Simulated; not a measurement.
Reaction (formal exchange of groups at a Ge–C bond): `S=C[CH2][GeH3]` + `O[SiH2][SiH3]` → `O[SiH]([SiH3])[GeH3]` + `CC=S`

Computed with an electronic-structure code on PBE0-D4/def2-TZVP structures; ΔE is electronic, products minus reactants. CCSD(T)/CBS is the MP2 limit (def2-TZVPP, def2-QZVPP) plus CCSD(T) − MP2 in def2-TZVPP, frozen cores. Functionals use def2-TZVPP. For Ge outer-core shells are correlated without core-valence functions, which leaves a few kJ/mol of doubt a bond. Scalar relativity is left out up to krypton. Each species was taken in one conformer, which may not be the lowest.

| level | ΔE (kJ/mol) |
| --- | --- |
| PBE | -32.4 |
| MP2/def2-QZVPP | -16.3 |
| SCS-MP2/def2-QZVPP | -16.5 |
| CCSD/CBS(def2) | -24.3 |

What does CCSD(T)/CBS give? (An estimate is asked.)

The calculation gave: -23.7 kJ/mol. The listed levels differ from it by -8.7, 7.4, 7.2, -0.6 kJ/mol.

Largest T1 diagnostic among the species: 0.016.

CCSD(T)/CBS has its own doubt, a few kJ/mol and more with outer-core shells, so smaller differences from it don't rank the levels.

Wall-clock times of runs on species here: CCSD(T)/def2-TZVPP single point (4 runs), 2.4 s to 4.6 min each. They ran on 2 to 4 threads of various AMD EPYC and Arm Neoverse processors, plus one NVIDIA H100 GPU for one of the runs. Shared hosts and GPUs; development build.
